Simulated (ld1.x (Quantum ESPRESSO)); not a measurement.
## Pseudopotential generation for osmium: PAW, PBE, fully relativistic.

The input file (ld1.x (Quantum ESPRESSO) 7.5):

```
&input
   title='Os', zed=76., rel=2, dft='PBE', iswitch=3,
   config='[Xe] 4f14 5d6 6s2 6p0', rel_dist='average',
   nld=5, rlderiv=4.40, eminld=-2.0, emaxld=5.0, deld=0.02
 /
 &inputp
   pseudotype=3, lpaw=.true., tm=.true., lloc=-1, rcloc=1.95,
   nlcc=.true., new_core_ps=.true.,
   which_augfun='BESSEL', rmatch_augfun=1.90,
   file_pseudopw='Os.UPF', file_wfcaegen='ae.wfc', file_wfcncgen='nc.wfc', file_beta='beta', file_chi='chi', file_wfcusgen='us.wfc'
 /
6
6S  1  0   2.00   0.00  2.45  2.90  0.0
6S  1  0   0.00   1.45  2.45  2.90  0.0
6P  2  1   0.00   0.00  3.40  4.05  0.0
6P  2  1   0.00   1.85  3.40  4.05  0.0
5D  3  2   6.00   0.00  1.75  1.90  0.0
5D  3  2   0.00   0.10  1.75  1.90  0.0
 &test
   configts(1)='5d6 6s2 6p0'
 /
```

Command:

```bash
ld1.x < Os.in > Os.out
```

Resulting log (shortened: banner, matrices, multipoles, cross overlaps and the repeated all-electron block are left out):

```
[... start of the log left out ...]
     Fully relativistic calculation: |psi|^2

     Wfc 6S LC norm =  0.99994473 SC norm =  0.00005488 missing  0.00000038
     Speed at rcutus      0.357 a.u.,  v/c =  0.002604,  (v/c)^2 =  0.00000678

     Wfc 6P LC norm =  0.99997455 SC norm =  0.00002537 missing  0.00000008
     Speed at rcutus      0.229 a.u.,  v/c =  0.001671,  (v/c)^2 =  0.00000279

     Wfc 6P LC norm =  0.99998124 SC norm =  0.00001728 missing  0.00000148
     Speed at rcutus      0.244 a.u.,  v/c =  0.001778,  (v/c)^2 =  0.00000316

     Wfc 5D LC norm =  0.99983298 SC norm =  0.00016701 missing  0.00000001
     Speed at rcutus      0.894 a.u.,  v/c =  0.006526,  (v/c)^2 =  0.00004259

     Wfc 5D LC norm =  0.99984649 SC norm =  0.00015339 missing  0.00000011
     Speed at rcutus      0.923 a.u.,  v/c =  0.006736,  (v/c)^2 =  0.00004537
      Wfc-us  6S rcutus= 2.913  Estimated cut-off energy=     5.54 Ry
      Wfc-us  6S rcutus= 2.913  Estimated cut-off energy=    10.58 Ry
      Wfc-us  6P rcutus= 4.032  Estimated cut-off energy=     4.76 Ry
      Wfc-us  6P rcutus= 4.032  Estimated cut-off energy=     4.66 Ry
      Wfc-us  6P rcutus= 4.032  Estimated cut-off energy=     4.58 Ry
      Wfc-us  6P rcutus= 4.032  Estimated cut-off energy=    10.27 Ry
      Wfc-us  5D rcutus= 1.905  Estimated cut-off energy=    31.79 Ry
      Wfc-us  5D rcutus= 1.905  Estimated cut-off energy=    31.65 Ry
      Wfc-us  5D rcutus= 1.905  Estimated cut-off energy=    34.30 Ry
      Wfc-us  5D rcutus= 1.905  Estimated cut-off energy=    33.58 Ry

     Required augmentation: BESSEL   radius:    1.900000
     Suggested rho cutoff for augmentation:  27.37 Ry

 %%%%%%%%%%%%%%%%%%%%%%%%%%%%%%%%%%%%%%%%%%%%%%%%%%%%%%%%%%%%%%%%%%%%%%%%%%%%%%
     Error in routine new_paw_hamiltonian (1):
     negative rho
 %%%%%%%%%%%%%%%%%%%%%%%%%%%%%%%%%%%%%%%%%%%%%%%%%%%%%%%%%%%%%%%%%%%%%%%%%%%%%%

     stopping ...
```

The run stopped because the spherical valence density built from the smooth waves and the augmentation charge turned negative at some radius.

The run took about 0.72 s on one core of a shared server CPU.
